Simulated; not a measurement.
A run on C2H3NSe (`N#CC[SeH]`) with other settings.

```yaml
crystal:
  periodic: [false, false, false]
  atoms:
    - {symbol: N, position_ang: [-0.637134, -1.626645, 1.825170]}
    - {symbol: C, position_ang: [-0.213887, -0.864480, 1.075846]}
    - {symbol: C, position_ang: [0.307307, 0.091145, 0.127094]}
    - {symbol: Se, position_ang: [-0.964519, 0.271595, -1.367191]}
    - {symbol: H, position_ang: [1.265564, -0.257783, -0.256135]}
    - {symbol: H, position_ang: [0.432296, 1.058647, 0.612058]}
    - {symbol: H, position_ang: [-0.128327, 1.259420, -2.062641]}
basis:
  gaussian: {orbitals: cc-pVTZ}
total_charge: 1
magnetization: {spin_polarized: true, initial_magnetization: 1}
hamiltonian: {xc: {name: B2GP-PLYP}}
output: {forces: true}
```

```sh
$ dft run in.yaml --threads 2 --pin off --events-out ev --progress --plain --max-ram 4352MiB
```

Output, abridged:

```
Functional definition: B2GP-PLYP
1037 factors; integrals over basis functions are off by at most 9.7e-4 eV
mean field evaluation 1: about -68920.8802 eV, gradient 3.8e1 eV
mean field evaluation 2: about -68921.0413 eV, gradient 3.8e1 eV
mean field evaluation 4: about -68926.3861 eV, gradient 2.0e1 eV
mean field evaluation 8: about -68928.3894 eV, gradient 1.1e0 eV
mean field evaluation 16: about -68928.4025 eV, gradient 3.0e-2 eV
mean field evaluation 32: about -68928.4026 eV, gradient 4.2e-6 eV
mean field -68928.40255406 eV, -2533.0720725125 hartree, gradient 1.9e-6 eV, S^2 0.758223; 2 other end points of the search recorded, 0 dependent functions left out
12 core orbitals not correlated: weight in the atoms' cores, before any rotation towards them, 1.000 or more for the frozen orbitals, at most 0.000 for the correlated occupied ones
reference -68928.40265652 eV, -2533.0720762779 hartree; 16, 15 occupied and 147, 148 virtual orbitals, 1037 factors
second order -22.01399958 eV of doubles, -0.00000000 eV of singles
Total energy: -68936.32769637 eV, -2533.3633161205 hartree
Atom 0 at    -0.637134    -1.626645     1.825170 Å, force    -0.299765    -0.511841     0.488441 eV/Å
Atom 1 at    -0.213887    -0.864480     1.075846 Å, force     0.125323     0.341257    -0.397273 eV/Å
Atom 2 at     0.307307     0.091145     0.127094 Å, force    -0.062345    -0.308315     0.407693 eV/Å
Atom 3 at    -0.964519     0.271595    -1.367191 Å, force     0.304277     0.041522     0.229082 eV/Å
Atom 4 at     1.265564    -0.257783    -0.256135 Å, force    -0.010358     0.158169    -0.306558 eV/Å
Atom 5 at     0.432296     1.058647     0.612058 Å, force    -0.036206     0.198971    -0.279643 eV/Å
Atom 6 at    -0.128327     1.259420    -2.062641 Å, force    -0.020926     0.080237    -0.141742 eV/Å
Dipole moment:     0.407437     0.806154    -0.831290 e Å
```

Run time 29 s (2 threads of an Arm Neoverse V2 on a shared host); peak host memory 0.88 GiB.
